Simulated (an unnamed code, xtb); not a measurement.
One start, two levels: [TeO3F]−, start shape: square planar, trans F/O, O/O.

```xyz
5

Te     0.0012    -0.0163     0.0149
F     -0.0985     1.3734    -1.2607
O     -1.6877     0.2902     0.4807
O      0.0950    -1.3247     1.2159
O      1.6900    -0.3227    -0.4509
```
Charge -1, spin multiplicity 1.

With GFN2-xTB as run in xtb 6.7.1 the first stationary point (minimum) lies 59.0 kcal/mol below the start; the intended bonds are there, in a shape that is four-coordinate with largest angles of 116° and 116°; point group C3v.

Task: What does PBE0-D3(BJ)/def2-TZVPD with def2 ECPs, restricted in the unnamed code give from the same start?

Result: The same connectivity: the first stationary point (first-order saddle, 193i cm⁻¹; C2v, four-coordinate with largest angles of 180° and 164°, trans F/O, O/O, probably held by the symmetry of the start) lies 13.0 kcal/mol below the start; after following the imaginary mode down by a further 56.0 kcal/mol, the intended bonds are there, in a shape that is four-coordinate with largest angles of 116° and 116°; point group C3v.
Distances (Å): Te1–F2 1.912, Te1–O3 1.789, Te1–O4 1.789, Te1–O5 1.789; angles (°): F2–Te1–O3 101.6, F2–Te1–O4 101.6, F2–Te1–O5 101.6, O3–Te1–O4 116.1, O3–Te1–O5 116.1, O4–Te1–O5 116.1. GFN2-xTB: The run left the plane of its flat start without a push: numerical noise or an electronic solution of lower symmetry broke it. Bonds are judged by distance (1.2 times the sum of covalent radii, 1.32 for bridging hydrogen, 1.5 where pieces are held stiffly; atoms across a flat four-ring of two O, N, S or halogen bridges, and doubly bridged s-block atoms, are not joined).
